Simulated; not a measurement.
## Nudged elastic band run: GeH6O2S

The input (input.yaml):

```yaml
crystal:
  periodic: [false, false, false]
  atoms:
    - { symbol: Ge, position_ang: [-0.054716, -0.885221, -0.449125] }
    - { symbol: H, position_ang: [0.882139, -1.391757, 0.641488] }
    - { symbol: H, position_ang: [0.41405, -1.118801, -1.88094] }
    - { symbol: O, position_ang: [-0.23304, 0.844209, -0.113631] }
    - { symbol: H, position_ang: [-0.807455, 1.339744, -0.675203] }
    - { symbol: O, position_ang: [-1.638569, -1.655859, -0.357385] }
    - { symbol: H, position_ang: [-2.087058, -1.660666, 0.47327] }
    - { symbol: S, position_ang: [1.713883, 3.281349, 1.96862] }
    - { symbol: H, position_ang: [0.949499, 3.264809, 3.064611] }
    - { symbol: H, position_ang: [0.969767, 2.390991, 1.301195] }
basis:
  gaussian: { orbitals: def2-SVPD }
hamiltonian:
  xc: hf
neb:
  order_check: false
  images: 5
  f_tol: 0.05
  max_iterations: 60
  final_atoms:
    - { symbol: Ge, position_ang: [-0.24773972, 0.82419498, -0.3669036] }
    - { symbol: H, position_ang: [1.6900008, -1.25105329, 2.13548928] }
    - { symbol: H, position_ang: [1.01096159, 0.41154174, -1.11373773] }
    - { symbol: O, position_ang: [-1.52280729, 1.38789077, -1.4355515] }
    - { symbol: H, position_ang: [-1.84175614, 0.7978918, -2.09948182] }
    - { symbol: O, position_ang: [-0.76071861, -0.62095732, 0.49329306] }
    - { symbol: H, position_ang: [-1.48818391, -0.54050451, 1.0895236] }
    - { symbol: S, position_ang: [-0.0006825, 2.55761068, 0.99528207] }
    - { symbol: H, position_ang: [0.95023066, 1.98935939, 1.74694135] }
    - { symbol: H, position_ang: [2.31919512, -1.14717626, 2.52804531] }
  initial_path:
    images:
      - { positions_ang: [[-0.054716, -0.885221, -0.449125], [0.882139, -1.391757, 0.641488], [0.41405, -1.118801, -1.88094], [-0.23304, 0.844209, -0.113631], [-0.807455, 1.339744, -0.675203], [-1.638569, -1.655859, -0.357385], [-2.087058, -1.660666, 0.47327], [1.713883, 3.281349, 1.96862], [0.949499, 3.264809, 3.064611], [0.969767, 2.390991, 1.301195]] }
      - { positions_ang: [[-0.0472178, -0.58812745, -0.3009056], [0.58965803, -0.93339086, 1.05933821], [0.74830333, -0.7687772, -1.43724602], [-0.42055888, 1.06322827, -0.26285435], [-1.12793177, 1.33537984, -0.70577906], [-1.41113077, -1.56480314, -0.43581366], [-1.86502467, -1.71767642, 0.37671054], [1.49635071, 2.90857371, 1.58054245], [1.35263095, 2.79465867, 2.5820011], [0.79342087, 1.87973259, 1.51690639]] }
      - { positions_ang: [[-0.03971959, -0.2910339, -0.15268621], [0.29717705, -0.47502472, 1.47718843], [1.08255667, -0.41875341, -0.99355204], [-0.60807776, 1.28224753, -0.41207769], [-1.44840854, 1.33101569, -0.73635513], [-1.18369255, -1.47374728, -0.51424232], [-1.64299134, -1.77468685, 0.28015109], [1.27881842, 2.53579843, 1.19246489], [1.75576289, 2.32450833, 2.09939119], [0.61707475, 1.36847417, 1.73261779]] }
      - { positions_ang: [[-0.03222139, 0.00605965, -0.00446681], [0.00469608, -0.01665858, 1.89503864], [1.41681, -0.06872961, -0.54985806], [-0.79559664, 1.5012668, -0.56130104], [-1.76888532, 1.32665153, -0.76693119], [-0.95625432, -1.38269142, -0.59267098], [-1.420958, -1.83169727, 0.18359163], [1.06128613, 2.16302314, 0.80438734], [2.15889484, 1.854358, 1.61678129], [0.44072862, 0.85721576, 1.94832918]] }
      - { positions_ang: [[-0.10406083, 0.27877143, -0.12527908], [0.56646432, -0.42812348, 1.97518885], [1.28152719, 0.09136084, -0.73781795], [-1.03800019, 1.46347479, -0.85271786], [-1.79317559, 1.15039829, -1.21111474], [-0.89107575, -1.12878005, -0.23068296], [-1.44336664, -1.40129968, 0.48556895], [0.70729659, 2.29455232, 0.86801891], [1.75600678, 1.89935846, 1.66016797], [1.06688412, 0.18908509, 2.14156789]] }
      - { positions_ang: [[-0.17590028, 0.55148321, -0.24609134], [1.12823256, -0.83958839, 2.05533906], [1.14624439, 0.25145129, -0.92577784], [-1.28040374, 1.42568278, -1.14413468], [-1.81746587, 0.97414505, -1.65529828], [-0.82589718, -0.87486868, 0.13130505], [-1.46577528, -0.97090209, 0.78754628], [0.35330705, 2.4260815, 0.93165049], [1.35311872, 1.94435892, 1.70355466], [1.69303962, -0.47904558, 2.3348066]] }
      - { positions_ang: [[-0.24773972, 0.82419498, -0.3669036], [1.6900008, -1.25105329, 2.13548928], [1.01096159, 0.41154174, -1.11373773], [-1.52280729, 1.38789077, -1.4355515], [-1.84175614, 0.7978918, -2.09948182], [-0.76071861, -0.62095732, 0.49329306], [-1.48818391, -0.54050451, 1.0895236], [-0.0006825, 2.55761068, 0.99528207], [0.95023066, 1.98935939, 1.74694135], [2.31919512, -1.14717626, 2.52804531]] }
```

Launched with:

```bash
$ dft run input.yaml --threads 4 --pin off --max-ram 5120MiB --backend cpu --events-out ev --progress --plain --runs-dir out
```

Output, in part (warnings, iteration lines, the closing report on the highest movable image, with atoms numbered from 0):

```
NEB end point (image 0): max|allowed force component| = 4.856e-2 eV/Å (the criterion of neb.relax_end_points is 1.000e-2)
NEB end point (image 6): max|allowed force component| = 2.971e-2 eV/Å (the criterion of neb.relax_end_points is 1.000e-2)
NEB iter   1: max|band force component| = 2.152e1 eV/Å  barrier→ = 4.9806 eV  barrier← = 4.9604 eV  Δτ_max = 0.2000 Å  (244 SCF iters)
NEB iter   2: max|band force component| = 5.886e0 eV/Å  barrier→ = 3.4192 eV  barrier← = 3.3990 eV  Δτ_max = 0.2000 Å  (194 SCF iters)
NEB iter   3: max|band force component| = 2.673e0 eV/Å  barrier→ = 2.8013 eV  barrier← = 2.7810 eV  Δτ_max = 0.2000 Å  (180 SCF iters)
NEB iter   4: max|band force component| = 1.998e0 eV/Å  barrier→ = 2.1167 eV  barrier← = 2.0965 eV  Δτ_max = 0.2000 Å  (176 SCF iters)
NEB iter   5: max|band force component| = 1.880e0 eV/Å  barrier→ = 1.5038 eV  barrier← = 1.4836 eV  Δτ_max = 0.1999 Å  (169 SCF iters)
NEB iter   6: max|band force component| = 1.435e0 eV/Å  barrier→ = 1.0384 eV  barrier← = 1.0181 eV  Δτ_max = 0.1930 Å  (168 SCF iters)
NEB iter   7: max|band force component| = 6.470e-1 eV/Å  barrier→ = 0.8534 eV  barrier← = 0.8332 eV  Δτ_max = 0.2000 Å  (169 SCF iters)
NEB iter   8: max|band force component| = 2.559e0 eV/Å  barrier→ = 1.1629 eV  barrier← = 1.1427 eV  Δτ_max = 0.1004 Å  (165 SCF iters)
NEB iter   9: max|band force component| = 5.416e-1 eV/Å  barrier→ = 0.8616 eV  barrier← = 0.8414 eV  Δτ_max = 0.2000 Å  (170 SCF iters)
NEB iter  10: max|band force component| = 1.484e0 eV/Å  barrier→ = 0.7774 eV  barrier← = 0.7572 eV  Δτ_max = 0.1001 Å  (179 SCF iters)
NEB iter  11: max|band force component| = 7.637e-1 eV/Å  barrier→ = 0.6711 eV  barrier← = 0.6509 eV  CI = image 3  Δτ_max = 0.2000 Å  (169 SCF iters)
NEB iter  12: max|band force component| = 7.870e-1 eV/Å  barrier→ = 0.6973 eV  barrier← = 0.6771 eV  CI = image 3  Δτ_max = 0.1928 Å  (165 SCF iters)
NEB iter  13: max|band force component| = 9.483e-1 eV/Å  barrier→ = 0.8387 eV  barrier← = 0.8185 eV  CI = image 3  Δτ_max = 0.1960 Å  (167 SCF iters)
NEB iter  14: max|band force component| = 1.064e0 eV/Å  barrier→ = 0.9833 eV  barrier← = 0.9631 eV  CI = image 3  Δτ_max = 0.1975 Å  (168 SCF iters)
NEB iter  15: max|band force component| = 1.453e0 eV/Å  barrier→ = 1.5509 eV  barrier← = 1.5307 eV  CI = image 3  Δτ_max = 0.2000 Å  (168 SCF iters)
NEB iter  16: max|band force component| = 1.469e0 eV/Å  barrier→ = 1.9220 eV  barrier← = 1.9018 eV  CI = image 3  Δτ_max = 0.2000 Å  (169 SCF iters)
NEB iter  17: max|band force component| = 1.874e0 eV/Å  barrier→ = 2.2268 eV  barrier← = 2.2066 eV  CI = image 3  Δτ_max = 0.1019 Å  (179 SCF iters)
NEB iter  18: max|band force component| = 1.999e0 eV/Å  barrier→ = 2.4311 eV  barrier← = 2.4108 eV  CI = image 3  Δτ_max = 0.2000 Å  (169 SCF iters)
NEB iter  19: max|band force component| = 2.130e0 eV/Å  barrier→ = 2.8291 eV  barrier← = 2.8089 eV  CI = image 3  Δτ_max = 0.2000 Å  (175 SCF iters)
NEB iter  20: max|band force component| = 1.395e0 eV/Å  barrier→ = 3.0616 eV  barrier← = 3.0414 eV  CI = image 3  Δτ_max = 0.1962 Å  (177 SCF iters)
NEB iter  21: max|band force component| = 1.124e0 eV/Å  barrier→ = 3.1860 eV  barrier← = 3.1657 eV  CI = image 3  Δτ_max = 0.2000 Å  (171 SCF iters)
NEB iter  22: max|band force component| = 4.908e-1 eV/Å  barrier→ = 3.0985 eV  barrier← = 3.0783 eV  CI = image 3  Δτ_max = 0.1456 Å  (174 SCF iters)
NEB iter  23: max|band force component| = 4.203e-1 eV/Å  barrier→ = 3.0495 eV  barrier← = 3.0293 eV  CI = image 3  Δτ_max = 0.1198 Å  (172 SCF iters)
NEB iter  24: max|band force component| = 2.240e-1 eV/Å  barrier→ = 3.0323 eV  barrier← = 3.0121 eV  CI = image 3  Δτ_max = 0.0699 Å  (165 SCF iters)
NEB iter  25: max|band force component| = 2.185e-1 eV/Å  barrier→ = 3.0178 eV  barrier← = 2.9976 eV  CI = image 3  Δτ_max = 0.0430 Å  (167 SCF iters)
NEB iter  26: max|band force component| = 1.278e-1 eV/Å  barrier→ = 3.0163 eV  barrier← = 2.9961 eV  CI = image 3  Δτ_max = 0.0227 Å  (164 SCF iters)
NEB iter  27: max|band force component| = 7.731e-2 eV/Å  barrier→ = 3.0141 eV  barrier← = 2.9939 eV  CI = image 3  Δτ_max = 0.0347 Å  (166 SCF iters)
NEB iter  28: max|band force component| = 5.854e-2 eV/Å  barrier→ = 3.0130 eV  barrier← = 2.9928 eV  CI = image 3  Δτ_max = 0.0227 Å  (167 SCF iters)
NEB iter  29: max|band force component| = 6.334e-2 eV/Å  barrier→ = 3.0131 eV  barrier← = 2.9928 eV  CI = image 3  Δτ_max = 0.0114 Å  (157 SCF iters)
NEB iter  30: max|band force component| = 2.941e-2 eV/Å  barrier→ = 3.0127 eV  barrier← = 2.9925 eV  CI = image 3  Δτ_max = 0.0000 Å  (333 SCF iters)
Total energy: -71445.26139860 eV, -2625.5649290612 hartree
Atom 0 at     0.093712     0.223515    -0.015273 Å, force     0.017061    -0.014713     0.016979 eV/Å
Atom 1 at    -0.094630    -0.051467     1.739097 Å, force    -0.006120    -0.005693    -0.006019 eV/Å
Atom 2 at     1.434690    -0.080220    -0.631953 Å, force     0.002952     0.001775    -0.001075 eV/Å
Atom 3 at    -1.091460     1.380382    -0.554620 Å, force    -0.030655     0.000886    -0.014383 eV/Å
Atom 4 at    -1.832258     1.000480    -1.002057 Å, force     0.009446     0.011949     0.001551 eV/Å
Atom 5 at    -0.726324    -1.337079    -0.248180 Å, force    -0.010063     0.007082     0.005759 eV/Å
Atom 6 at    -1.561014    -1.503803     0.158616 Å, force     0.005626    -0.005602    -0.004259 eV/Å
Atom 7 at     1.173018     2.267400     1.273271 Å, force    -0.008487    -0.014423     0.000173 eV/Å
Atom 8 at     2.390536     1.738746     1.452987 Å, force     0.000088     0.000429     0.003486 eV/Å
Atom 9 at     0.322229     0.770846     1.801014 Å, force     0.020154     0.018310    -0.002212 eV/Å
Dipole moment:    -0.303110    -0.617211    -0.041920 e Å
```

It converged. Neighbouring images differ by up to 2.9 eV, so the band resolves the path poorly. A vibrational analysis at the climbing image gives one clearly imaginary mode, 1415i cm⁻¹: a first-order saddle point. The orbitals stay closed-shell, which can raise the energy where a bond breaks towards radicals; this wasn't checked here.

Final band (atoms are numbered from 1 in the order of the input):

| image | path coordinate (Å) | energy (eV) | Ge1–H2 (Å) | S8–H10 (Å) | Ge1–S8 (Å) |
| --- | --- | --- | --- | --- | --- |
| 0 | 0.00 | 0.00 | 1.52 | 1.34 | 5.13 |
| 1 | 2.12 | 0.01 | 1.52 | 1.34 | 4.45 |
| 2 | 4.24 | 0.10 | 1.53 | 1.33 | 3.73 |
| 3 | 6.36 | 3.01 | 1.79 | 1.80 | 2.65 |
| 4 | 8.74 | 0.22 | 3.52 | 2.74 | 2.23 |
| 5 | 11.11 | 0.03 | 4.46 | 4.46 | 2.22 |
| 6 | 13.48 | 0.02 | 3.78 | 4.63 | 2.22 |

The run took 4.7 min on 4 threads of Arm Neoverse V2, on a shared host, peak memory 0.51 GiB.
